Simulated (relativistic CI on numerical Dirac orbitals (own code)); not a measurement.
# Electric-dipole lines of No30+

Method of calculation: Dirac-Coulomb-Breit CI, orbitals from a KLI potential per configuration, a model potential for QED, unscaled Slater integrals (own radial code, finite nucleus).

Configurations in the expansion (outside the closed core [Kr] 4d10 4f14): 5s2.5p6.5d4, 5s2.5p6.5d3.5f, 5s2.5p5.5d5, 5s2.5p6.5d3.6s, 5s2.5p6.5d3.5g, 5s.5p6.5d5, 5s2.5p5.5d4.5f, 5s2.5p6.5d3.6p, 5s2.5p6.5d2.5f.6s, 5s2.5p5.5d4.5g, 5s.5p6.5d4.5f, 5s2.5p6.5d2.6s.6p, 5s2.5p6.5d3.6d, 5s2.5p6.5d2.5f.5g, 5s2.5p6.5d3.7s, 5s2.5p6.5d2.6s2, 5s2.5p6.5d.5f.6s2, 5s2.5p6.5d.5g.6s2, 5s2.5p5.5d2.5f.6s2, 5p6.5d6, 5p5.5d7, 5p5.5d6.5f. Double excitations out of closed p, d and f shells are left out; levels of such configurations are missing from the list, as are those of other unlisted configurations, and high levels can miss mixing partners. These lack a partner that the ground configuration has and come out too high: 5s2.5p5.5d4.5g.

```tsv
λ vac (nm)	Lower	Upper	A (s⁻¹)	E lower (eV)	E upper (eV)
5.8415	5s2.5p6.5d4 3F_4 [3]	5s2.5p6.5d3.5f 3G°_4 [260]	9.18e+11	22.263	234.510
5.8576	5s2.5p6.5d4 3H_4 [8]	5s2.5p6.5d3.5f 3G°_5 [339]	1.00e+12	40.889	252.552
5.8673	5s2.5p6.5d4 3F_4 [3]	5s2.5p6.5d3.5f 1H°_5 [251]	2.99e+12	22.263	233.576
5.8742	5s2.5p6.5d4 5D_2 [4]	5s2.5p6.5d3.5f 5F°_3 [254]	2.19e+12	23.002	234.069
5.8844	5s2.5p6.5d4 3F_4 [3]	5s2.5p6.5d3.5f 1H°_5 [249]	1.71e+12	22.263	232.961
5.8860	5s2.5p6.5d4 3F_3 [5]	5s2.5p6.5d3.5f 3G°_4 [260]	3.13e+12	23.867	234.510
5.8874	5s2.5p6.5d4 3H_5 [10]	5s2.5p6.5d3.5f 3I°_6 [342]	3.87e+12	42.494	253.084
5.8904	5s2.5p6.5d4 1I_6 [11]	5s2.5p6.5d3.5f 3I°_7 [344]	4.34e+12	43.483	253.967
5.8949	5s2.5p6.5d4 5D_1 [2]	5s2.5p6.5d3.5f 3S°_1 [225]	3.18e+12	18.626	228.952
5.8984	5s2.5p6.5d4 3F_3 [5]	5s2.5p6.5d3.5f 5F°_3 [254]	1.92e+12	23.867	234.069
5.9000	5s2.5p6.5d4 3P_0 [1]	5s2.5p6.5d3.5f 3D°_1 [140]	3.72e+12	0.000	210.141
5.9053	5s2.5p6.5d4 5D_1 [2]	5s2.5p6.5d3.5f 3D°_2 [224]	1.99e+12	18.626	228.582
5.9102	5s2.5p6.5d4 5D_2 [4]	5s2.5p6.5d3.5f 3F°_2 [247]	2.77e+12	23.002	232.781
5.9152	5s2.5p6.5d4 1I_6 [11]	5s2.5p6.5d3.5f 3I°_6 [342]	1.16e+12	43.483	253.084
5.9188	5s2.5p6.5d4 3F_3 [13]	5s2.5p6.5d3.5f 3F°_4 [347]	2.23e+12	44.793	254.269
5.9194	5s2.5p6.5d4 3H_4 [8]	5s2.5p6.5d3.5f 3H°_4 [332]	1.46e+12	40.889	250.343
5.9261	5s2.5p6.5d4 3G_4 [14]	5s2.5p6.5d3.5f 3G°_5 [348]	1.95e+12	45.131	254.347
5.9285	5s2.5p6.5d4 3H_4 [8]	5s2.5p6.5d3.5f 3H°_5 [330]	9.60e+11	40.889	250.022
5.9342	5s2.5p6.5d4 5D_3 [9]	5s2.5p6.5d3.5f 3G°_3 [331]	1.66e+12	41.249	250.180
5.9351	5s2.5p6.5d4 3F_2 [15]	5s2.5p6.5d3.5f 3G°_3 [350]	2.53e+12	45.578	254.476
5.9608	5s2.5p6.5d4 5D_2 [6]	5s2.5p6.5d3.5f 5P°_1 [321]	3.19e+12	40.075	248.076
5.9684	5s2.5p6.5d4 3F_4 [3]	5s2.5p6.5d3.5f 3F°_4 [229]	3.42e+12	22.263	229.998
5.9830	5s2.5p6.5d4 1D_2 [18]	5s2.5p6.5d3.5f 1F°_3 [374]	2.65e+12	54.331	261.560
5.9957	5s2.5p6.5d4 3F_4 [17]	5s2.5p6.5d3.5f 1H°_5 [360]	1.46e+12	50.553	257.342
6.0507	5s2.5p6.5d4 3H_6 [24]	5s2.5p6.5d3.5f 1K°_7 [396]	3.81e+12	64.887	269.797
6.0739	5s2.5p6.5d4 3G_5 [23]	5s2.5p6.5d3.5f 3H°_6 [394]	2.60e+12	64.662	268.787
6.0760	5s2.5p6.5d4 5D_4 [20]	5s2.5p6.5d3.5f 3G°_4 [392]	1.97e+12	62.501	266.558
6.1103	5s2.5p6.5d4 3D_3 [26]	5s2.5p6.5d3.5f 1G°_4 [398]	2.43e+12	67.691	270.602
6.1342	5s2.5p6.5d4 3G_5 [23]	5s2.5p6.5d3.5f 3G°_5 [393]	1.79e+12	64.662	266.782
6.2733	5s2.5p6.5d4 1I_6 [11]	5s2.5p6.5d3.5f 3H°_6 [296]	1.58e+12	43.483	241.121
```

Terms are leading LS components. Brackets give the number of a level in order of energy, since labels repeat. The list gives strong lines, with weight on those to low levels, without lines whose two gauges differ by over a factor of 2.5, among the lowest 400 of 10155 levels, so that lines to higher ones, which can be the strongest, are missing. Levels whose partners in the same complex of configurations lie outside the list can be far off, and so can their lines. Rates are taken at the computed energies, electric ones in the length gauge.

At this charge energies of transitions that change n are usually good to better than 1 %, and those within a shell (Δn = 0) to a few per cent. Terms inside the open d or f shell come out 10 to 20 % too wide with unscaled integrals.

LS names give the leading component of a level, which can be under half, so a name can repeat, a term be missing and a line seem to break the LS rules.

Cost: the run behind this took 18 s of wall time on one thread of Arm Neoverse V2. The host was shared with other jobs, which can slow a run.
